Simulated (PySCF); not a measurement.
CHOS, charge +1. Atoms are numbered in the order given.

```xyz
4

O     -0.1074    -1.6248     0.0000
C      0.0051    -0.3989     0.0000
S      0.0082     1.0989     0.0000
H      0.6974    -2.1907     0.0000
```
Charge +1, spin multiplicity 1.

Coordinates come from a B3LYP-D3(BJ)/def2-TZVP optimisation. The isomer is the one that the SMILES or the coordinates give; other isomers of the formula were not compared.

Level of theory: PBE/def2-TZVPD run with PySCF.

ESP charges are fitted to the potential on shells at 1.4 to 2.0 van der Waals radii. Atomic charges (e):

```tsv
atom	ESP fit	meta-Löwdin	IAO
O1	-0.04	-0.20	-0.22
C2	0.04	0.21	0.18
S3	0.53	0.54	0.57
H4	0.47	0.45	0.47
```
